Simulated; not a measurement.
All-electron atom: Md in [Rn] 5f13 7s2. Method: Dirac Kohn-Sham, BLYP, spin-unpolarised, spherical densities, point nucleus; open shells fill j = l - 1/2 first; computed with a radial shooting solver on a logarithmic mesh with Libxc functionals.

Spin-orbit splittings of the eigenvalues, e(l+1/2) - e(l-1/2), with zeta = 2 splitting/(2l+1) and mean radii in bohr:

shell,occ.,splitting (eV),zeta (eV),<r> j=l-1/2,<r> j=l+1/2
2p,6,6172,4114,0.03875,0.05031
3p,6,1457,971.2,0.1188,0.1394
3d,10,277.0,110.8,0.1196,0.1255
4p,6,397.3,264.8,0.2712,0.3104
4d,10,69.93,27.97,0.3037,0.3149
4f,14,19.54,5.583,0.2971,0.3024
5p,6,103.9,69.25,0.5723,0.6546
5d,10,15.26,6.103,0.7141,0.7422
5f,13,2.134,0.6097,1.073,1.124
6p,6,15.52,10.35,1.376,1.680

The run behind this took 0.23 s (wall time) on one thread (processor not recorded).
